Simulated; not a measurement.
The numbers below are computed, except where a source is named.
The krypton ion Kr3+, configuration [Ar] 3d10 4s2 4p3 (the NIST ground configuration). Code: a radial shooting solver on a logarithmic mesh with Libxc functionals. Model: Dirac Kohn-Sham, PBEsol, spin-unpolarised, spherical densities, point nucleus; open shells fill j = l - 1/2 first.

Spin-orbit splittings of the eigenvalues, e(l+1/2) - e(l-1/2), with zeta = 2 splitting/(2l+1) and mean radii in bohr:

| shell | occ. | splitting (eV) | zeta (eV) | <r> j=l-1/2 | <r> j=l+1/2 |
|---|---|---|---|---|---|
| 2p | 6 | 53.78 | 35.85 | 0.1574 | 0.1614 |
| 3p | 6 | 7.930 | 5.287 | 0.5332 | 0.5437 |
| 3d | 10 | 1.309 | 0.5238 | 0.5514 | 0.5553 |
| 4p | 3 | 0.8974 | 0.5982 | 1.644 | 1.671 |

Run time: the calculation behind this took 0.09 s (wall time) on one thread (processor not recorded).
